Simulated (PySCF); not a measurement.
# Working out the ionisation energy of Rn⁺

Rn⁺ [Xe] 4f14 5d10 6s2 6p5 (2P) → Rn²⁺ [Xe] 4f14 5d10 6s2 6p4 (3P). All numbers are calculated (PySCF 2.14, a scalar-relativistic core potential, in def2-TZVP with the def2 core potential (60 electrons) (6s5p3d2f, 50 functions)). Frozen: 5s2 5p6 5d10. Energies in hartree (1 hartree = 27.21139 eV):

| part | Rn⁺ (lower) | Rn²⁺ (upper) |
| --- | --- | --- |
| UHF | -287.147464 | -286.455044 |
| CCSD correlation | -0.117644 | -0.091716 |
| (T) | -0.002932 | -0.001954 |

Question: What does Hartree-Fock give?

Answer: (-286.455044) − (-287.147464) = 0.692420 hartree = 18.842 eV.

Question: What do CCSD and CCSD(T) give?

Answer: The CCSD correlation energies differ by 0.025928 hartree = 0.706 eV and the triples by 0.000978 hartree = 0.027 eV, so CCSD gives 19.548 eV and CCSD(T) 19.575 eV.

Reference: 18.99 ± 0.06 eV (theoretical estimate listed by NIST; NIST Atomic Spectra Database, ionization energies), between the lowest levels; spin-orbit coupling is absent from the calculation.

What remains against the reference includes basis incompleteness, the frozen core and higher excitations.

Cost: of two of the runs behind this (PySCF), the shorter took 1 s of wall time and the longer 1.1 s, on one thread of Arm Neoverse V2. The hosts were shared with other jobs, which can slow a run. Work shared with other runs, such as the integrals, isn't counted.
